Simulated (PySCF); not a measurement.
Predicted microwave data (PBE0-D3(BJ)/def2-SVP geometry optimisation, gas phase in PySCF 2.14.0) for one isomer of C6H4F2:

```
Rotational constants : A = 4848, B = 1213, C = 970.1 MHz
Dipole components    : |μa| = 0.40 D, |μb| = 0.20 D, |μc| = 0.00 D
Inertial defect      : -0.01 u·Å²
κ                    : -0.87
```

Question: Which structure is it? (One computed conformer of each.)
A. `FC1=CC=CC(F)=C1` (metadifluorobenzene)
B. `[CH:1]#[C:2]/[CH:3]=[C:4](\[F:5])[C:6](=[CH2:7])[F:8]` with C3–C4–C6–C7 180°
C. `FC1=CC=C(F)C=C1`

Answer: B. It is C#C/C=C(\F)C(=C)F, an asymmetric top, point group Cs. The candidates at the same level (rigid rotor, commonest isotopes):

```tsv
SMILES	A (MHz)	B (MHz)	C (MHz)	μa (D)	μb (D)	μc (D)	Δ (u·Å²)	point group	rotor
Fc1ccc(F)cc1	5668	1428	1141	0.00	0.00	0.00	0.00	D2h	asymmetric top
Fc1cccc(F)c1	3759	1763	1200	0.00	1.34	0.00	0.00	C2v	asymmetric top
C#C/C=C(\F)C(=C)F	4848	1213	970.1	0.40	0.20	0.00	-0.01	Cs	asymmetric top
```

`Fc1ccc(F)cc1` has B 18 % too high; `Fc1cccc(F)c1` has B 45 % too high. In the right answer the mirror of this Cs structure is the ab plane, so μc vanishes by symmetry (the 0.01 D computed is a residue). No structure here is proved a minimum.

Cost: 3 timed runs behind this (PBE0-D3(BJ)/def2-SVP geometry optimisation; inputs of 12 atoms) took 29 to 34 s of wall time each, on one thread of AMD EPYC 7B13 (where recorded). Some hosts were shared, so the times are rough.
